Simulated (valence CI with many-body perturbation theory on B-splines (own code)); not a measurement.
# Sensitivity of CI+MBPT for Rf

Calculated by configuration interaction combined with many-body perturbation theory (CI+MBPT): four valence electrons over a frozen Dirac-Fock core [Rn] 5f14, radial functions for each j: 6 s, 6 p, 5 d, 5 f, 1 g, with the one-electron correlation potential Σ1, the two-electron term Σ2, the three-electron term Σ3, Breit, model QED; selected CI, second order for the rest, scaled by the run's own slope (own B-spline code, finite nucleus).

With an open or low-lying d shell, typical errors are a few hundred cm⁻¹, and configurations can be misplaced against each other by 1,000 to 3,000.

The reference run has the lowest level (6d3/2^2 7s^2) J=2 and an ionisation energy of 6.13812 eV. Its largest variational space holds 10000 state functions.

Levels are named by their leading jj configuration (3d3/2^4 stands for four electrons in 3d with j = 3/2), which in mixed levels can hold well under half, so a name can repeat and another be missing.

```csv
Level,Reference (cm⁻¹),Shift (cm⁻¹)
(6d3/2 7s^2 7p1/2) J=2,3090,+1859
(6d3/2 6d5/2 7s^2) J=3,4667,+93
(6d3/2^2 7s^2) J=0,4951,-22
(6d3/2 6d5/2 7s^2) J=2,7249,-126
(6d3/2 6d5/2 7s^2) J=4,8172,+96
(6d3/2 6d5/2 7s^2) J=1,8227,-189
(6d3/2 7s^2 7p1/2) J=1,8801,+2159
(6d5/2 7s^2 7p1/2) J=2,11550,+1901
(6d5/2 7s^2 7p1/2) J=3,11719,+1718
(6d5/2^2 7s^2) J=2,13190,-112
(6d5/2^2 7s^2) J=4,13743,-9.4
(6d3/2 7s^2 7p3/2) J=2,15004,+1837
```

The ionisation energy moves by +0.30838 eV.

Question: Which of these changes was made?
A. hole-hole ladder in Σ2 on → off
B. correlating orbitals by l 3 3 3 3 1 → 2 1 2 2 3
C. highest l in the core sums 6 → 3
D. correlating orbitals by l 3 3 3 3 1 → 0 0 0 0 0

Answer: C. highest l in the core sums 6 → 3.

Run times: 4 timed runs behind this needed 50 to 82 s of wall time each, on one thread of Intel Xeon 6975P-C (Granite Rapids). The hosts were shared with other jobs.
